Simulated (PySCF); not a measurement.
Species: cis-Ru(SiH3)2(CO)4, C₄H₆O₄RuSi₂ (singlet state).
Cartesian coordinates in Å at the PBE0-D3(BJ)/def2-SVP level; atoms count from 1:
```
atom  x, y, z in Å
Ru1   -0.5268    0.0026   -0.5313
Si2   -0.3988   -0.0133    1.9693
H3     0.1603   -1.3008    2.4902
H4    -1.7454    0.1643    2.6023
H5     0.4768    1.0830    2.4931
C6    -0.3475    0.0143   -2.4649
O7    -0.2203    0.0217   -3.5962
Si8    1.9709    0.0056   -0.3600
H9     2.4862    1.2564    0.2811
H10    2.6263   -0.0970   -1.7040
H11    2.4759   -1.1421    0.4592
C12   -2.4630    0.0010   -0.3799
O13   -3.5958   -0.0009   -0.2655
C14   -0.3144    1.9047   -0.3005
O15   -0.1623    3.0209   -0.1332
C16   -0.3067   -1.9020   -0.3251
O17   -0.1440   -3.0190   -0.1742
```

The closed-shell ground state was solved at several levels (PySCF, density fitting, gas phase). Atoms past krypton carry effective core potentials; spin–orbit coupling is left out.

```csv
level,basis functions,total energy (Eh),HOMO (eV),LUMO (eV),gap (eV),dipole (D)
PBE0/pcSseg-1 (def2-TZVP on Ru),254,-1130.1478,-8.10,-1.40,6.70,1.61
CAM-B3LYP/def2-SVPD,302,-1130.1990,-9.19,-0.32,8.87,1.67
```

(1) Estimate the row for wB97X-D/pcSseg-1 (def2-TZVP on Ru), a basis of 254 functions; the other rows only guide the guess.

(2) Over all these levels, which gives the widest orbital gap and which the narrowest?

(3) How far do the dipole and the HOMO energy spread over the levels?

## Answers

(1) Total energy -1130.7477 Eh, HOMO -9.82 eV, LUMO 0.38 eV, gap 10.20 eV, dipole 1.76 D.

(2) wB97X-D/pcSseg-1 (def2-TZVP on Ru) (range-separated hybrid) has the widest, 10.20 eV, and PBE0/pcSseg-1 (def2-TZVP on Ru) (global hybrid, 25 % exact exchange) the narrowest, 6.70 eV. The two share the basis. From the narrowest to the widest the HOMO moves by -1.72 eV and the LUMO by +1.78 eV.

(3) The dipole runs from 1.61 to 1.76 D (mean 1.68 D) and the HOMO from -9.82 to -8.10 eV.

wB97X-D is run here without its empirical dispersion term; that term would change no orbital, density or response property at a fixed geometry.

Wall time of the runs with 17 atoms in the input: wB97X-D/pcSseg-1 Ru:def2-TZVP NMR shielding, 97 s; PBE0/pcSseg-1 Ru:def2-TZVP NMR shielding, 1.8 min; TDDFT CAM-B3LYP/def2-SVPD, 3.5 min. They ran on one thread of Arm Neoverse V2. This isn't a like-for-like benchmark. The hosts were shared with other jobs.
